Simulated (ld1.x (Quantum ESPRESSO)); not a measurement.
Logarithmic derivatives: astatine, PAW

astatine, PAW, made with ld1.x (Quantum ESPRESSO) 7.5 (PBE, fully relativistic). Core [Xe] 4f14, reference 5d10 6s2 6p5. Waves: 6s (bound): rcut 1.35, rcutus 1.65 bohr; 6s channel at 0.1 Ry: rcut 1.35, rcutus 1.65 bohr; 6p (bound): rcut 2.30, rcutus 2.60 bohr; 6p channel at 0.9 Ry: rcut 2.30, rcutus 2.60 bohr; 5d (bound): rcut 0.95, rcutus 1.30 bohr; 5d channel at 0.9 Ry: rcut 0.95, rcutus 1.30 bohr. Local part: all-electron potential smoothed inside 1.00 bohr (lloc = -1). Core correction: Bessel-smoothed model core, default radius (core density twice the valence density). Augmentation charge: PSQ, inside the norm-conserving radii.

Open shells are filled in proportion to 2j + 1 (rel_dist='average').

The phase is arctan(r·u′/u) with u = r·R(r), unwrapped; energies in Ry, scanned from -5 to 5 Ry. A pole is an energy at which the radial function vanishes at the test radius. The pseudo phase is shifted by a multiple of π to meet the all-electron one at the reference energy, and phase errors are pseudo minus all-electron; the curves can meet again beyond the range given. Levels narrower than the energy grid can be missing from the lists of poles.

| channel | radius (bohr) | reference energy (Ry) | poles, all-electron | poles, pseudo | unbroken range about the reference energy with phases within 0.05 rad | phase error 1 Ry above the reference energy (rad) |
| --- | --- | --- | --- | --- | --- | --- |
| s | 2.86 | -1.41 | -0.92 | -0.92 | the whole range | -0.000 |
| p1/2 | 2.86 | -0.65 | 0.22 | 0.22 | below 2.9 | -0.000 |
| p3/2 | 2.86 | -0.43 | 0.82 | 0.82 | below 3.3 | -0.000 |
| d3/2 | 2.86 | -3.06 | -3.04, 2.92 | -3.04, 2.92 | the whole range | +0.000 |
| d5/2 | 2.86 | -2.78 | -2.75, 3.08 | -2.75, 3.08 | the whole range | -0.000 |

The ghost test of this file was not conclusive.

Phases in the p1/2 channel:

| E (Ry) | all-electron | pseudo |
| --- | --- | --- |
| -5.00 | 1.400 | 1.399 |
| -4.74 | 1.394 | 1.393 |
| -4.48 | 1.387 | 1.387 |
| -4.22 | 1.380 | 1.380 |
| -3.96 | 1.372 | 1.371 |
| -3.70 | 1.362 | 1.362 |
| -3.44 | 1.351 | 1.351 |
| -3.18 | 1.338 | 1.337 |
| -2.92 | 1.322 | 1.321 |
| -2.66 | 1.302 | 1.301 |
| -2.40 | 1.276 | 1.276 |
| -2.14 | 1.241 | 1.240 |
| -1.88 | 1.189 | 1.189 |
| -1.62 | 1.107 | 1.106 |
| -1.36 | 0.950 | 0.949 |
| -1.10 | 0.567 | 0.566 |
| -0.84 | -0.383 | -0.384 |
| -0.58 | -1.104 | -1.104 |
| -0.32 | -1.369 | -1.369 |
| -0.06 | -1.493 | -1.493 |
| 0.20 | -1.567 | -1.567 |
| 0.46 | -1.619 | -1.619 |
| 0.72 | -1.661 | -1.661 |
| 0.98 | -1.699 | -1.699 |
| 1.24 | -1.736 | -1.736 |
| 1.50 | -1.777 | -1.777 |
| 1.76 | -1.824 | -1.825 |
| 2.02 | -1.884 | -1.886 |
| 2.28 | -1.968 | -1.972 |
| 2.54 | -2.096 | -2.107 |
| 2.80 | -2.317 | -2.350 |
| 3.06 | -2.736 | -2.825 |
| 3.32 | -3.382 | -3.518 |
| 3.58 | -3.906 | -4.009 |
| 3.84 | -4.188 | -4.259 |
| 4.10 | -4.343 | -4.396 |
| 4.36 | -4.437 | -4.481 |
| 4.62 | -4.500 | -4.540 |
| 4.88 | -4.545 | -4.583 |

Run time: the run behind this took 5.4 s on one thread (processor not recorded).
